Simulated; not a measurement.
CH₄Cl₃GaO (`C[OH+][Ga-]([Cl])([Cl])[Cl]`) at its PBE0-D4/def2-TZVP geometry, where that method's forces vanish. Total charge 0; spin multiplicity 1.

```xyz
10

C     0.5401   -0.0931   -1.3542
O    -0.4723    0.3804   -0.4493
Ga   -0.2904    0.0943    1.5642
Cl    0.2507   -1.9873    1.6201
Cl   -2.3313    0.5644    2.0373
Cl    1.2642    1.4902    2.0231
H     0.3411    0.3051   -2.3487
H     0.5680   -1.1829   -1.3622
H     1.4849    0.2987   -0.9839
H    -1.3550    0.1303   -0.7464
```

Question: What forces (eV/Å) does B3LYP-D4/def2-TZVPP give on these atoms? (An estimate is asked.)

Answer: The calculation gave: 
```
C1   0.318 -0.101 -0.253
O2  -0.236  0.074  0.063
Ga3 -0.007  0.011  0.033
Cl4  0.069 -0.258  0.013
Cl5 -0.255  0.061  0.067
Cl6  0.192  0.174  0.056
H7   0.018 -0.034  0.058
H8  -0.001  0.078 -0.007
H9  -0.059 -0.031 -0.037
H10 -0.038  0.027  0.006
```

B3LYP here is the variant with VWN-RPA as its local correlation; programs differ in this.

Wall-clock times of runs on this molecule (10 atoms): PBE0-D4/def2-TZVPP single point, 7 s; B3LYP-D4/def2-TZVPP single point, 11 s; PBE0-D4/def2-TZVP relaxation, 2 min; PBE0-D4/def2-TZVP vibrational analysis, 5.6 min. They ran on 4 threads of Arm Neoverse V1. The hosts were shared with other jobs. The program was a development build.
